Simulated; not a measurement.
Initial-state core-level shifts of the dubnium ion Db2+ when its valence configuration changes from [Rn] 5f14 6d2 7s1. All-electron calculation, Dirac Kohn-Sham, BLYP, spin-unpolarised, spherical densities, finite nucleus; open shells fill j = l - 1/2 first; Fermi nuclear charge, rms radius 5.96 fm (estimated from 0.836 A^(1/3) + 0.57 fm). Program: a radial shooting solver on a logarithmic mesh with Libxc functionals. Shifts are changes of the shell-averaged eigenvalues in eV (positive: less bound); the change of the density at the nucleus, which sets a Mossbauer isomer shift, is in e/bohr^3, on a base of 1.878e+07.

[
 {"valence": "5f12 6d2 7s1 7p2", "1s": "-19.600", "2p": "-20.613", "4d": "-21.440", "4f": "-21.575", "density at nucleus": "+1370"},
 {"valence": "5f14 6d1 7s2", "1s": "-2.025", "2p": "-2.136", "4d": "-2.089", "4f": "-2.085", "density at nucleus": "+909"},
 {"valence": "5f12 7s1 7p4", "1s": "-28.706", "2p": "-29.937", "4d": "-30.558", "4f": "-30.683", "density at nucleus": "+1756"},
 {"valence": "5f11 7s1 7p5", "1s": "-40.449", "2p": "-42.250", "4d": "-43.214", "4f": "-43.422", "density at nucleus": "+2463"},
 {"valence": "5f10 6d2 7s1 7p4", "1s": "-42.951", "2p": "-45.090", "4d": "-46.685", "4f": "-46.996", "density at nucleus": "+2756"},
 {"valence": "5f14 6d2 7p1", "1s": "-1.078", "2p": "-1.073", "4d": "-1.079", "4f": "-1.079", "density at nucleus": "-685"},
 {"valence": "5f13 6d2 7s1 7p1", "1s": "-9.597", "2p": "-10.073", "4d": "-10.485", "4f": "-10.547", "density at nucleus": "+648"},
 {"valence": "5f10 6d2 7p5", "1s": "-44.956", "2p": "-47.035", "4d": "-48.625", "4f": "-48.936", "density at nucleus": "+1515"},
 {"valence": "5f12 6d1 7p4", "1s": "-26.167", "2p": "-27.230", "4d": "-27.957", "4f": "-28.087", "density at nucleus": "+493"}
]

Time and hardware: 10 timed runs behind this took 0.19 to 0.25 s of wall time each (median 0.2 s), on one thread (processor not recorded).
